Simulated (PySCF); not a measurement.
Species: `C#Cc1nnc(C(F)(F)F)s1`. The columns A, B, C and D hold Mulliken, IAO, Hirshfeld and ESP-fitted charges (e) of one PBE0/pcSseg-1 density (PySCF), in a shuffled order. Coordinates in Å (GFN2-xTB); the density's dipole moment is (3.54, 2.19, -0.20) D.

```json
{"atom": "C1", "x": "3.708", "y": "-0.164", "z": "0.980", "A": "-0.298", "B": "-0.049", "C": "-0.158", "D": "-0.116"}
{"atom": "C2", "x": "2.532", "y": "-0.253", "z": "0.748", "A": "+0.540", "B": "-0.048", "C": "-0.034", "D": "-0.361"}
{"atom": "C3", "x": "1.167", "y": "-0.313", "z": "0.459", "A": "-0.234", "B": "+0.053", "C": "-0.010", "D": "+0.643"}
{"atom": "N4", "x": "0.384", "y": "-1.305", "z": "0.739", "A": "-0.180", "B": "-0.103", "C": "-0.139", "D": "-0.328"}
{"atom": "N5", "x": "-0.856", "y": "-1.129", "z": "0.370", "A": "-0.180", "B": "-0.103", "C": "-0.126", "D": "-0.187"}
{"atom": "C6", "x": "-1.072", "y": "0.004", "z": "-0.207", "A": "-0.256", "B": "+0.004", "C": "-0.081", "D": "+0.018"}
{"atom": "C7", "x": "-2.404", "y": "0.443", "z": "-0.720", "A": "+0.970", "B": "+0.255", "C": "+0.809", "D": "+0.731"}
{"atom": "F8", "x": "-3.353", "y": "-0.465", "z": "-0.519", "A": "-0.242", "B": "-0.073", "C": "-0.252", "D": "-0.221"}
{"atom": "F9", "x": "-2.368", "y": "0.695", "z": "-2.040", "A": "-0.266", "B": "-0.096", "C": "-0.276", "D": "-0.216"}
{"atom": "F10", "x": "-2.811", "y": "1.581", "z": "-0.132", "A": "-0.266", "B": "-0.096", "C": "-0.276", "D": "-0.217"}
{"atom": "S11", "x": "0.338", "y": "1.017", "z": "-0.352", "A": "+0.346", "B": "+0.144", "C": "+0.324", "D": "-0.005"}
{"atom": "H12", "x": "4.735", "y": "-0.111", "z": "1.193", "A": "+0.066", "B": "+0.111", "C": "+0.219", "D": "+0.258"}
```

**Question.** Which column most likely holds the ESP-fitted charges?

**Answer.** D. Σ q r misses the density's dipole by 0.08 D (D), 1.01 D (C), 1.28 D (B), 1.45 D (A). Charges fitted to the outside potential are the only set here that is tied to the molecule's multipoles.

**Question.** And the Hirshfeld charges?

**Answer.** B. The mean sizes are 0.095 e (B), 0.225 e (C), 0.275 e (D), 0.320 e (A), and Hirshfeld charges are commonly the smallest of these schemes.

As computed, A = Mulliken, B = Hirshfeld, C = IAO, D = ESP-fitted.

The ESP scheme is a least-squares fit of atom-centred charges to the potential on four shells outside the van der Waals surface, with the total charge fixed. The Hirshfeld scheme divides the density at each point in proportion to the densities of the neutral, spherically averaged free atoms.

Isolated species at its GFN2-xTB geometry, gas phase.

Conformer computed: `[CH:1]#[C:2][c:3]1[n:4][n:5][c:6]([C:7]([F:8])([F:9])[F:10])[s:11]1`: N5–C6–C7–F8 0°.

Time and hardware: the PBE0/pcSseg-1 NMR shielding run behind this (12 atoms in its input) took 53 s (wall time) on one thread of Arm Neoverse N1, with a peak memory of 0.86 GiB. The host was shared, so the time is rough.
